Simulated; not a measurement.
Values are calculated unless marked as measured or tabulated.
Neutral copernicium, configuration [Rn] 5f14 6d10 7s2 (a chosen configuration; the ground configuration is not known).

Code: a radial shooting solver on a logarithmic mesh with Libxc functionals. Model: scalar-relativistic Kohn-Sham, PBE, spin-unpolarised, spherical densities, point nucleus; hard spherical wall at 3.5 bohr.

Energy parts (hartree):
total: -47069.2637
kinetic: 63580.1295
electron-nucleus: -126733.7757
Hartree: 16770.0762
exchange-correlation: -685.6938

Orbitals (lengths in bohr, moments of r in powers of bohr; r(max) is where P^2 peaks):
orbital	occ.	eigenvalue (hartree)	<1/r>	<r^4>	r(max)
1s	2	-7121.591	192.6	6.052e-08	0.005187
2s	2	-1449.997	45.24	7.372e-06	0.03401
2p	6	-1079.264	31.37	9.218e-06	0.03185
3s	2	-387.7797	16.00	0.0002642	0.09875
3p	6	-289.1324	12.28	0.0004018	0.1080
3d	10	-231.2200	11.04	0.0003248	0.08952
4s	2	-110.2515	6.961	0.004945	0.2192
4p	6	-78.44171	5.580	0.008213	0.2468
4d	10	-56.40974	4.989	0.01001	0.2496
4f	14	-35.95253	4.628	0.009105	0.2103
5s	2	-28.16000	3.285	0.07170	0.4372
5p	6	-17.61991	2.657	0.1340	0.5035
5d	10	-9.61172	2.267	0.2308	0.5539
6s	2	-4.69474	1.486	1.276	0.8677
5f	14	-2.29519	1.825	0.5855	0.6130
6p	6	-1.91100	1.118	3.513	1.064
6d	10	0.01687	0.7752	12.21	1.407
7s	2	0.02231	0.6252	23.31	1.976
7p	0	0.72476	0.5819	32.83	2.342
6f	0	1.29199	0.5443	29.49	2.229
7d	0	1.69727	0.6488	36.23	2.618

The highest occupied level is 7s at 0.607 eV. The pressure on the wall is 308 GPa. The density falls to 0.001 e/bohr^3 at r = 3.29 bohr. Summed over all electrons, <r^2> = 66.50 bohr^2, which gives a Langevin (diamagnetic) susceptibility term of -52.7 x 10^-6 cm^3/mol.

The run behind this took 0.19 s on one thread (processor not recorded).
